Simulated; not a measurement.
Problem. Isoelectronic series with 56 electrons, each ion in its NIST ground configuration. Calculated with a radial shooting solver on a logarithmic mesh with Libxc functionals: Dirac Kohn-Sham, BLYP, spin-unpolarised, spherical densities, finite nucleus; open shells are shared between the two j in proportion to 2j + 1; Fermi nuclear charge, rms radius of each element as measured or else 0.836 A^(1/3) + 0.57 fm. Total energies (hartree) and orbital eigenvalues (eV) (* marks an orbital that is empty in some or all of the ions):

ion,configuration,E (hartree),5p3/2*,5p1/2*,5s1/2*
Ba,[Xe] 6s2,-8139.7110,-17.8097,-19.8926,-33.3723
Pm5+,[Kr] 4d10 4f3 5s2 5p5,-10021.7604,-76.1423,-80.4521,-99.3340
Dy10+,[Kr] 4d10 4f8 5s2,-12139.0151,-164.3249,-172.0542,-196.6782
Lu15+,[Kr] 4d10 4f10,-14502.1520,-286.4505,-300.1973,-332.1346
Os20+,[Kr] 4d10 4f10,-17122.0427,-443.5593,-466.7539,-506.9650
Tl25+,[Kr] 4d10 4f10,-20008.9052,-630.6862,-667.3000,-716.1633
Pa35+,[Kr] 4d10 4f10,-26650.7848,-1094.021,-1174.310,-1241.708
Cm40+,[Kr] 4d10 4f10,-30449.9992,-1370.372,-1484.259,-1561.567

Estimate the row of Rn30+ ([Kr] 4d10 4f10).

Solution. E (hartree) -23178.3157; 5p3/2* -847.5107; 5p1/2* -902.6666; 5s1/2* -960.5741.

Time and hardware: 9 timed runs behind this took 0.11 to 0.15 s of wall time each (median 0.12 s), on one thread (processor not recorded).
